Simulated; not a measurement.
Values are calculated unless marked as measured or tabulated.
All-electron atom: P+ in [Ne] 3s2 3p2.

Level of theory: Dirac Kohn-Sham, LDA (Slater exchange, VWN5 correlation), spin-unpolarised, spherical densities, finite nucleus; open shells fill j = l - 1/2 first; Fermi nuclear charge, rms radius 3.1889 fm (a radial shooting solver on a logarithmic mesh with Libxc functionals).

Energy parts (eV):
| part | energy |
|---|---|
| total | -9263.749 |
| kinetic | 9289.943 |
| electron-nucleus | -21992.567 |
| Hartree | 4025.877 |
| exchange-correlation | -587.002 |

Orbitals (lengths in bohr, moments of r in powers of bohr):
orbital  occ.  eigenvalue (eV)     <r>  small-component weight
1s1/2       2        -2086.683  0.1039                2.82e-03
2s1/2       2        -183.7193  0.5217                4.15e-04
2p1/2       2        -135.7225  0.4844                3.95e-04
2p3/2       4        -134.8058  0.4866                3.93e-04
3s1/2       2         -23.3017   1.818                6.30e-05
3p1/2       2         -14.3291   2.129                4.73e-05
3p3/2       0         -14.2614   2.136                4.70e-05

The highest occupied level is 3p1/2 at -14.329 eV. Summed over all electrons, <r^2> = 20.77 bohr^2, which gives a Langevin (diamagnetic) susceptibility term of -16.5 x 10^-6 cm^3/mol.

Time and hardware: the calculation behind this needed 0.08 s on one thread (processor not recorded).
